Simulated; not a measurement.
Consider the formal exchange of groups at a C–B bond: `BC1=CB1` + `BC` → `CBC1=CB1` + BH₃.

Program: an electronic-structure code. Geometries: PBE0-D4/def2-TZVP. ΔE: electronic, gas phase. CBS: MP2 limit from def2 TZ/QZ plus the TZ coupled-cluster correction, frozen cores. This one scheme is used for every species. Functionals use def2-TZVPP. B3LYP here is the variant with VWN-RPA as its local correlation; programs differ in this. Each species was taken in one conformer, which may not be the lowest.

(1) Is it downhill or uphill in electronic energy at CCSD(T)/CBS, and by how much? (Best estimate.)

(2) What do these levels give: r2SCANh-D4, r2SCAN0-D4, BLYP, B3LYP, SCS-MP2/def2-TZVPP, MP2/CBS(def2)? (An estimate is asked.)

Largest T1 diagnostic among the species: 0.013.

Results:

(1) The calculation gave: Uphill: ΔE = +1.2 kcal/mol.

(2) The program gave: r2SCANh-D4 2.6, r2SCAN0-D4 2.0, BLYP 1.4, B3LYP 0.6, SCS-MP2/def2-TZVPP 0.0, MP2/CBS(def2) 1.7 kcal/mol.

From PBE to PBE0 (25 % exact exchange), in def2-TZVPP and without D4, ΔE moves by −1.5 kcal/mol. Leaving LDA and LC-ωPBE aside and taking each functional with its dispersion term where it has one, the values, not all of them listed here, spread over 5.6 kcal/mol, from BHLYP-D4 to PBE-D4. LDA lies +2.7 kcal/mol from PBE without D4.

Wall times of runs on species here (4 to 11 atoms): PBE0-D4/def2-TZVPP single point (4 runs), 0.45 to 3 s each; PBE0-D4/def2-TZVP vibrational analysis (4 runs), 3.5 s to 2.8 min each. They ran on 2 threads of AMD EPYC 7B13 (where recorded). Some hosts were shared, so the times are rough. The program was a development build.
